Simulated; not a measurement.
**Reading a saddle point**

A first-order saddle point of C₃H₉Ga, closed shell, PBE0-D4/def2-TZVP, with one imaginary mode of 1600i cm⁻¹:

```tsv
atom	x (Å)	y (Å)	z (Å)
Ga1	-0.4705	0.2848	-0.5074
C2	1.4088	-0.6349	0.4008
C3	-0.9014	-1.4416	-1.0636
H4	0.2285	-1.2912	0.0001
C5	-0.8307	1.9354	0.4717
H6	1.8193	-1.6426	0.5282
H7	2.1271	-0.0956	-0.2233
H8	1.3719	-0.1755	1.3910
H9	-0.1531	-1.9084	-1.7063
H10	-1.9086	-1.7895	-1.2903
H11	0.0090	2.6252	0.3725
H12	-1.7313	2.4223	0.0944
H13	-0.9691	1.7114	1.5321
```

Computed with an electronic-structure code (basis: def2-TZVPP and def2-QZVPP); correlated methods freeze the cores. Filled d shells of the heavier atoms are correlated. The def2 sets are not built for correlating such inner shells, so the correlated values are less sure here. Extrapolation: Hartree–Fock as exp(−7.88 √X), correlation as X^−2.97.

(1) Which contacts change along the imaginary mode, and what lies on either side? (Judge from chemistry; the calculation decides.)

(2) Which side is lower, and how far does the saddle lie above each? (To be estimated.)

No T1 diagnostic of these runs exceeds 0.014. The restricted Hartree–Fock reference is unstable towards an unrestricted one at one or more of these structures.

## Answers

(1) Computed: The step is C₃H₉Ga ([CH3][Ga]([CH3])[CH3]) → C₂H₅Ga ([CH2][Ga][CH3]) + CH₄, with the molecules in contact on both sides. Shortening one way: C2–H4; lengthening the same way: Ga1–C2, C3–H4.
```json
{"pair": "C2–H4", "one side (Å)": "3.59", "saddle (Å)": "1.41", "other side (Å)": "1.09"}
{"pair": "Ga1–C2", "one side (Å)": "1.98", "saddle (Å)": "2.28", "other side (Å)": "3.12"}
{"pair": "C3–H4", "one side (Å)": "1.09", "saddle (Å)": "1.56", "other side (Å)": "3.22"}
```

(2) Computed: The side with Ga1–C2, C3–H4 short is lower by 2.087 eV; the saddle lies 3.476 eV above it and 1.389 eV above the other (CCSD(T) at an estimated basis limit (MP2 extrapolated from triple and quadruple zeta, plus CCSD(T) − MP2 in triple zeta); electronic energies).

Labels in which every atom is bracketed show which atoms are joined, not bond orders.

For scale, one of the runs: CCSD(T)/def2-TZVPP, 267 basis functions, launched by `dft run in.yaml --threads 8 --pin off --events-out ev --progress --plain --max-ram 19148MiB`. Time: 89 s of wall clock on 8 CPU threads of an Intel Xeon Platinum 8488C; the host was shared. Peak host memory: 6.9 GiB.
